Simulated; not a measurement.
System: tin atom, Sn, net charge 0, triplet state.

Wanted: electron affinity to the quartet, in eV. Set-up: open shells spin-unrestricted; def2 sets with scalar-relativistic core potentials past Kr; STO-3G and 3-21G all-electron and non-relativistic; each state is the SCF solution reached for its charge and spin; spin-orbit terms left out.

```
species             coefficient  E at B3LYP/STO-3G, Eh  E at wB97M-V/def2-TZVPD, Eh
------------------  -----------  ------------------------------  ------------------------------------
charge -1, quartet           -1                     -5965.01986                            -214.25004
charge 0, triplet            +1                     -5965.17871                            -214.20641
```

 1 Eh = 27.2114 eV.

**Question.** Compute it at each level from the table.

**Answer.** 
- B3LYP/STO-3G: the sum of coefficient times E is -0.15885 Eh, or -4.323 eV. Result: -4.32 eV.
- wB97M-V/def2-TZVPD: the sum of coefficient times E is 0.04363 Eh, or 1.187 eV. Result: 1.19 eV.

The program is a quantum-chemistry and plane-wave code.
